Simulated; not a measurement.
The gradient vanishes at this geometry of CH4Cl2Si (drawn as C[SiH](Cl)Cl) (point group Cs).

```xyz
8

C     -1.0295    -0.1238    -0.0748
Si     0.7893     0.1962     0.1357
Cl     1.7115    -1.4428     0.9519
Cl     1.6577     0.5924    -1.6786
H     -1.3176    -0.0393    -1.1231
H     -1.2889    -1.1230     0.2767
H     -1.6073     0.6029     0.4997
H      1.0849     1.3375     1.0126
```
Charge 0, spin multiplicity 1.

### Question
A frequency calculation with frozen-core MP2/def2-TZVP, restricted follows. What does it show?

### Answer
First-order saddle, 174i cm⁻¹. Modes (cm⁻¹): 174i, 182, 209, 264, 508, 578, 720, 753, 766, 872, 895, 1299, 1469, 1472, 2332, 3074, 3172, 3182. The lowest imaginary mode moves mainly H7, H5, H6. Stepping along it and relaxing lowers the energy by 0.078 eV: the bonds are kept (that point against this one: another conformation, Cl–Si–C–H torsions 60/180° against 0/120°), and the point group is then Cs (minimum).
